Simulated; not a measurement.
Reactions of C₂H₇BFN, SMILES `CC(N)BF`.

Program: an electronic-structure code. Geometries: PBE0-D4/def2-TZVP. ΔE: electronic, gas phase. CCSD(T)/CBS adds triple-zeta CCSD(T) − MP2 to the extrapolated MP2 energy (def2 sets, frozen cores). This one scheme is used for every species. DFT in def2-TZVPP. For Ge, Se outer-core shells are correlated without core-valence functions, which leaves a few kJ/mol of doubt a bond. Scalar relativity is left out up to krypton. One conformer a species, not always the lowest.

```tsv
reaction	PBE0-D4 (kcal/mol)
`CC(N)BF` + `O[SiH2]S` → `CO[SiH2]S` + `NCBF`	14.7
`CC(N)BF` + `[SH][GeH3]` → `F[BH][GeH2][SH]` + `CCN`	3.5
`CC(N)BF` + `CNC` → `CN(C)BF` + `CCN`	-35.2
`CC(N)BF` + `C#C[SeH]` → `C#C[Se]BF` + `CCN`	-17.1
`CC(N)BF` + `COCS` → `FBOCS` + `CC(C)N`	-45.4
```

Task: Give the CCSD(T)/CBS values in the same order. (An estimate is asked.)

Result: Computed: 15.6, 3.7, -35.4, -17.0, -47.1 kcal/mol.

Largest T1 diagnostic: 0.013, for `C#C[Se]BF`.

Wall times of runs on species here: PBE0-D4/def2-TZVP vibrational analysis (12 runs), 33 s to 5.4 min each. They ran on 2 to 4 threads of various AMD EPYC, Arm Neoverse and Intel Xeon processors (where recorded), plus one NVIDIA H100 GPU for one of the runs. Some shared hosts and GPUs; development build.
